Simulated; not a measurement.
Nudged elastic band run: Cl₃HSn

Input file:

```yaml
crystal:
  periodic: [false, false, false]
  atoms:
    - { symbol: Sn, position_ang: [0.381778, 0.0, 0.0853] }
    - { symbol: Cl, position_ang: [0.650319, 0.0, 2.395146] }
    - { symbol: H, position_ang: [1.870489, 0.0, -0.702916] }
    - { symbol: Cl, position_ang: [-0.870593, 1.876743, -0.477665] }
    - { symbol: Cl, position_ang: [-0.870593, -1.876743, -0.477665] }
basis:
  gaussian: { orbitals: def2-SVP }
hamiltonian:
  xc: hf
neb:
  order_check: false
  images: 5
  f_tol: 0.05
  max_iterations: 60
  final_atoms:
    - { symbol: Sn, position_ang: [-0.24866342, 0.0, -1.23869574] }
    - { symbol: Cl, position_ang: [1.67800019, 0.0, 1.65463495] }
    - { symbol: H, position_ang: [2.86025565, 0.0, 1.17913549] }
    - { symbol: Cl, position_ang: [-1.56409621, 1.81083, -0.38643735] }
    - { symbol: Cl, position_ang: [-1.56409621, -1.81083, -0.38643735] }
  initial_path:
    images:
      - { positions_ang: [[0.381778, 0.0, 0.0853], [0.650319, 0.0, 2.395146], [1.870489, 0.0, -0.702916], [-0.870593, 1.876743, -0.477665], [-0.870593, -1.876743, -0.477665]] }
      - { positions_ang: [[0.25462151, 0.0, 0.05672169], [0.93738736, 0.0, 2.30593078], [1.8857057, 0.0, -0.36685891], [-0.95815728, 1.90669533, -0.58679678], [-0.95815728, -1.90669533, -0.58679678]] }
      - { positions_ang: [[0.12746501, 0.0, 0.02814338], [1.22445572, 0.0, 2.21671557], [1.90092241, 0.0, -0.03080182], [-1.04572157, 1.93664767, -0.69592857], [-1.04572157, -1.93664767, -0.69592857]] }
      - { positions_ang: [[0.00030852, 0.0, -0.00043493], [1.51152408, 0.0, 2.12750035], [1.91613911, 0.0, 0.30525528], [-1.13328585, 1.9666, -0.80506035], [-1.13328585, -1.9666, -0.80506035]] }
      - { positions_ang: [[-0.08268213, 0.0, -0.41318853], [1.56701612, 0.0, 1.96987855], [2.23084463, 0.0, 0.59654868], [-1.27688931, 1.91467667, -0.66551935], [-1.27688931, -1.91467667, -0.66551935]] }
      - { positions_ang: [[-0.16567277, 0.0, -0.82594214], [1.62250815, 0.0, 1.81225675], [2.54555014, 0.0, 0.88784208], [-1.42049276, 1.86275333, -0.52597835], [-1.42049276, -1.86275333, -0.52597835]] }
      - { positions_ang: [[-0.24866342, 0.0, -1.23869574], [1.67800019, 0.0, 1.65463495], [2.86025565, 0.0, 1.17913549], [-1.56409621, 1.81083, -0.38643735], [-1.56409621, -1.81083, -0.38643735]] }
```

Run as:

```bash
$ dft run input.yaml --threads 1 --pin off --max-ram 2048MiB --backend cpu --events-out ev --progress --plain --runs-dir out
```

Output, in part (warnings, iteration lines, the closing report on the highest movable image, with atoms numbered from 0):

```
NEB end point (image 0): max|allowed force component| = 1.149e-2 eV/Å (the criterion of neb.relax_end_points is 1.000e-2)
NEB end point (image 6): max|allowed force component| = 2.186e-2 eV/Å (the criterion of neb.relax_end_points is 1.000e-2)
NEB iter   1: max|band force component| = 3.314e0 eV/Å  barrier→ = 3.5171 eV  barrier← = 3.1645 eV  Δτ_max = 0.1952 Å  (213 SCF iters)
NEB iter   2: max|band force component| = 1.727e0 eV/Å  barrier→ = 2.9966 eV  barrier← = 2.6440 eV  Δτ_max = 0.1954 Å  (165 SCF iters)
NEB iter   3: max|band force component| = 9.575e-1 eV/Å  barrier→ = 2.8351 eV  barrier← = 2.4826 eV  Δτ_max = 0.1884 Å  (146 SCF iters)
NEB iter   4: max|band force component| = 1.646e0 eV/Å  barrier→ = 2.5572 eV  barrier← = 2.2046 eV  Δτ_max = 0.1002 Å  (143 SCF iters)
NEB iter   5: max|band force component| = 9.138e-1 eV/Å  barrier→ = 2.2275 eV  barrier← = 1.8749 eV  Δτ_max = 0.1838 Å  (135 SCF iters)
NEB iter   6: max|band force component| = 2.550e0 eV/Å  barrier→ = 2.2848 eV  barrier← = 1.9323 eV  CI = image 3  Δτ_max = 0.1930 Å  (142 SCF iters)
NEB iter   7: max|band force component| = 5.307e-1 eV/Å  barrier→ = 2.7462 eV  barrier← = 2.3936 eV  CI = image 3  Δτ_max = 0.0947 Å  (152 SCF iters)
NEB iter   8: max|band force component| = 5.078e-1 eV/Å  barrier→ = 2.6955 eV  barrier← = 2.3429 eV  CI = image 3  Δτ_max = 0.1252 Å  (140 SCF iters)
NEB iter   9: max|band force component| = 2.277e-1 eV/Å  barrier→ = 2.6958 eV  barrier← = 2.3432 eV  CI = image 3  Δτ_max = 0.0281 Å  (140 SCF iters)
NEB iter  10: max|band force component| = 6.761e-2 eV/Å  barrier→ = 2.6914 eV  barrier← = 2.3388 eV  CI = image 3  Δτ_max = 0.0048 Å  (143 SCF iters)
NEB iter  11: max|band force component| = 1.322e-2 eV/Å  barrier→ = 2.6911 eV  barrier← = 2.3385 eV  CI = image 3  Δτ_max = 0.0000 Å  (278 SCF iters)
Total energy: -43321.25051709 eV, -1592.0265923048 hartree
Atom 0 at     0.296583     0.000000    -0.422313 Å, force     0.012399     0.000000     0.002433 eV/Å
Atom 1 at     1.246335    -0.000000     2.045706 Å, force     0.000503     0.000000    -0.013739 eV/Å
Atom 2 at     1.885657     0.000000     0.373184 Å, force    -0.013315    -0.000000     0.006557 eV/Å
Atom 3 at    -1.133587     1.838768    -0.587189 Å, force     0.000206    -0.001388     0.002375 eV/Å
Atom 4 at    -1.133588    -1.838768    -0.587189 Å, force     0.000206     0.001388     0.002375 eV/Å
Dipole moment:     0.391633     0.000000    -0.575357 e Å
```

It converged. Neighbouring images differ by up to 1.8 eV, so the band resolves the path poorly. A vibrational analysis at the climbing image gives one clearly imaginary mode, 1558i cm⁻¹: a first-order saddle point. The orbitals stay closed-shell, which can raise the energy where a bond breaks towards radicals; this wasn't checked here.

Final band (atoms are numbered from 1 in the order of the input):

| image | path coordinate (Å) | energy (eV) | Sn1–Cl2 (Å) | Sn1–H3 (Å) | Cl2–H3 (Å) |
| --- | --- | --- | --- | --- | --- |
| 0 | 0.00 | 0.00 | 2.33 | 1.68 | 3.33 |
| 1 | 0.50 | 0.28 | 2.34 | 1.67 | 2.87 |
| 2 | 1.00 | 1.41 | 2.43 | 1.67 | 2.31 |
| 3 | 1.50 | 2.69 | 2.64 | 1.78 | 1.79 |
| 4 | 2.12 | 0.87 | 3.00 | 2.37 | 1.30 |
| 5 | 2.75 | 0.43 | 3.25 | 3.17 | 1.27 |
| 6 | 3.37 | 0.35 | 3.48 | 3.94 | 1.27 |

The run took 2.3 min on 1 thread of Arm Neoverse V1, with other jobs on the host, peak memory 0.18 GiB.
